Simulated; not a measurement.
Values are calculated unless marked as measured or tabulated.
Species: the sulfur ion S2+. Configuration: [Ne] 3s2 3p1.75 4p0.25 (fractional occupations, a model configuration). Code: a radial shooting solver on a logarithmic mesh with Libxc functionals. Model: scalar-relativistic Kohn-Sham, PBE, spin-polarised, spherical densities, finite nucleus; open shells are filled with parallel spins first; Fermi nuclear charge, rms radius 3.2611 fm.

Local quantities along the radius. ELF = 1/(1 + alpha^2) is the electron localisation function; alpha = (tau - tau_W)/tau_unif compares the Pauli kinetic energy density with that of the uniform gas (summed over spins). tau is taken from the large components.

r (bohr)	ELF	alpha
0.004677	1.000	0.01057
0.006139	1.000	0.01115
0.007994	1.000	0.01201
0.01049	1.000	0.01333
0.01366	1.000	0.01527
0.01793	1.000	0.01839
0.02335	0.999	0.02334
0.03065	0.999	0.03225
0.03991	0.998	0.04866
0.05239	0.993	0.08450
0.06822	0.973	0.1677
0.08955	0.863	0.3979
0.1166	0.513	0.9746
0.153	0.236	1.800
0.1993	0.302	1.522
0.2616	0.631	0.7641
0.3406	0.828	0.4554
0.4471	0.864	0.3975
0.5822	0.739	0.5936
0.7641	0.220	1.885
0.995	0.125	2.648
1.306	0.682	0.6824
1.701	0.882	0.3662
2.232	0.726	0.6144
2.907	0.112	2.817
3.815	0.017	7.650
4.968	0.066	3.751
6.521	0.053	4.222
8.491	0.007	11.75
11.14	0.000	79.23

On this mesh the ELF has minima near r = 0.17, 0.87, 3.8 bohr, which separate the shells, and maxima near 0.45 (0.86), 1.7 (0.88).

Timing: the run behind this needed 0.17 s on one thread of Arm Neoverse N1. The host was shared with other jobs, which can slow a run.
